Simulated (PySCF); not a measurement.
Ac: ionisation energy

Ac [Rn] 6d1 7s2 [6d3/2^1, M_J = 3/2] → Ac⁺ [Rn] 7s2, as a difference of total energies. Computed with PySCF 2.14 in dyall-v2z (26s23p17d10f, 250 functions), with the two-component X2C-1e Hamiltonian. Correlated levels: [Kr] 4d10 4f14 frozen; the 180 highest virtual spinors dropped. "Screened" scales the spin-orbit matrix elements by Boettger's factors to mimic the two-electron term; Breit and QED terms are absent.

```tsv
method	ionisation energy (eV)
GHF (screened spin-orbit)	4.606
GMP2 (screened spin-orbit)	4.512
```

**Question.** How much does correlation contribute at GMP2 (screened spin-orbit)?

**Answer.** 4.512 − (4.606) = -0.094 eV, measured against GHF (screened spin-orbit).

MP2 underrates the near-degeneracy of ns² with np² in the lower species.

For comparison: 5.380 eV (measured; NIST Atomic Spectra Database, ionization energies).
